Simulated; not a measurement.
XC4 (charge +1): r2SCAN-D4/def2-TZVP single points on relaxed structures, gas phase. Each cluster is the lowest isomer that a short search found in that spin, judged at the geometry's level, and lower ones may exist. Core potentials for Y, no spin–orbit coupling. HOMO and LUMO are taken over both spins. The structures are stationary points that may keep the symmetry of their start. Remarks come from the PBE and PBE0 runs and from stability tests at other levels; not every state was tested.

```
species  atoms    state           geometry  HOMO (eV)  LUMO (eV)  gap (eV)  lowest of the spins relaxed  point group (within 0.1 Å)                              remarks
   YC4⁺      5  singlet  B3LYP-D4/def2-SVP     -11.78      -8.22      3.56                            –                         C2v        restricted SCF unstable in HF
  GeC4⁺      5  doublet  B3LYP-D4/def2-SVP     -12.30     -10.28      2.02                            –                         C∞v  spin-contaminated (⟨S²⟩ up to 0.89)
```

**Question.** Estimate the rows for MgC4⁺ (doublet, PBE0-D4/def2-SVP geometry).

**Answer.** 
```csv
species,atoms,state,geometry,HOMO (eV),LUMO (eV),gap (eV),lowest of the spins relaxed,point group (within 0.1 Å),remarks
MgC4⁺,5,doublet,PBE0-D4/def2-SVP,-10.20,-8.87,1.33,"doublet, of doublet/quartet",C∞v,spin-contaminated (⟨S²⟩ up to 0.84)
```

The gap (eV) runs from 1.33 (MgC4⁺) to 3.56 (YC4⁺).

Wall time of the runs with 5 atoms in the input, where recorded: PBE0-D4/def2-TZVP single point (3 runs), 1.8 to 2.6 s each; r2SCAN-D4/def2-TZVP single point (5 runs), 2.5 to 38 s each; B3LYP-D4/def2-SVP relaxation (2 runs), 4.7 to 11 s each; PBE0-D4/def2-SVP relaxation, 8 s. They ran on 4 threads of various Arm Neoverse and Intel Xeon processors. This isn't a like-for-like benchmark. The hosts were shared, and the program was a development build.
